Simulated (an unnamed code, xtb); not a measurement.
Two structures of C3H8Ge+

We compare X, a doublet given by its coordinates, with Y, the doublet with the links of `C[CH][GeH+][CH3]`. Both are isolated ions in the gas phase, relaxed with B3LYP/6-31G*; the shapes shown needn't be the lowest conformers.

X (Å):

```xyz
12

C    -1.6109   -1.3429   -0.2861
C    -0.9967   -2.6162   -0.1151
C     0.2255   -0.8526    2.6546
Ge   -1.1514   -1.9788    1.8617
H    -1.0150   -0.4584   -0.4991
H    -2.6915   -1.2477   -0.3624
H    -1.6039   -3.5155   -0.2117
H     0.0620   -2.7293   -0.3449
H    -2.5398   -2.2269    2.4675
H     1.0739   -0.7557    1.9742
H     0.5510   -1.3187    3.5894
H    -0.2071    0.1288    2.8731
```

Close contacts (Å): C1–C2 1.42, C1–Ge4 2.29, C2–Ge4 2.08, C3–Ge4 1.95, C1–H5 1.09, C1–H6 1.09, C2–H7 1.09, C2–H8 1.09, C3–H10 1.09, C3–H11 1.09, C3–H12 1.09, Ge4–H9 1.54.

Y (Å):

```csv
atom,x (Å),y (Å),z (Å)
C,1.6194,-1.5595,-1.2791
C,0.4678,-2.0421,-0.4917
C,-2.5956,-1.8005,0.8673
Ge,-1.1336,-1.0875,-0.1807
H,2.5277,-1.5769,-0.6528
H,1.8331,-2.2716,-2.0944
H,1.4955,-0.5598,-1.7012
H,0.5447,-3.0361,-0.0495
H,-1.2052,0.3099,-0.8200
H,-2.7848,-1.1229,1.7074
H,-3.4934,-1.8275,0.2398
H,-2.3588,-2.8011,1.2334
```

Question: Estimate which is lower in electronic energy at CCSD(T)/def2-SVP + ΔMP2/def2-TZVPP, and by roughly how much.

Answer: The CCSD(T)/def2-SVP + ΔMP2/def2-TZVPP calculation puts structure X lower, by 4.7 kcal/mol.

How the difference moves with the method:

| level | geometry | E(Y) − E(X) (kcal/mol) | departure from the last row (kcal/mol) | job, with rough time for the two |
| --- | --- | --- | --- | --- |
| B3LYP/6-31G* | B3LYP/6-31G* | +1.7 | −3.0 | optimisation, 2.2 min |
| HF/def2-SVP | B3LYP/6-31G* | −5.3 | −9.9 | part of the CCSD(T) run |
| MP2/def2-SVP | B3LYP/6-31G* | +1.5 | −3.2 | part of the CCSD(T) run |
| CCSD(T)/def2-SVP | B3LYP/6-31G* | +1.4 | −3.3 | single point |
| CCSD(T)/def2-SVP + ΔMP2/def2-TZVPP | B3LYP/6-31G* | +4.7 |  | single point, 2.4 min |

HF/def2-SVP puts the two in the other order. The largest departure from CCSD(T)/def2-SVP + ΔMP2/def2-TZVPP is that of HF/def2-SVP, 9.9 kcal/mol. Levels run at GFN2-xTB geometries aren't shown. The last row adds to CCSD(T) the change of the MP2 difference between the two basis sets, here +3.3 kcal/mol, a large step that makes the value less sure.

With harmonic frequencies from B3LYP/6-31G* (ideal gas, rigid rotor, one conformer each, 298.15 K, 1 atm): the zero-point term adds −0.4 kcal/mol; ΔH is +4.4 and ΔG +4.1 kcal/mol.

Open shells are spin-unrestricted. The correlated steps freeze 12 core orbitals; the filled d shell of Ge is correlated, in a basis made for valence electrons. Mirror images aren't counted in ΔG. Run with the unnamed code; the last row on 2 threads of Arm Neoverse V1 on a shared host.

Cost: 14 timed runs behind this (inputs of 12 atoms), on 2 threads of Arm Neoverse V1. The machines were shared, and the unnamed code was a development build.
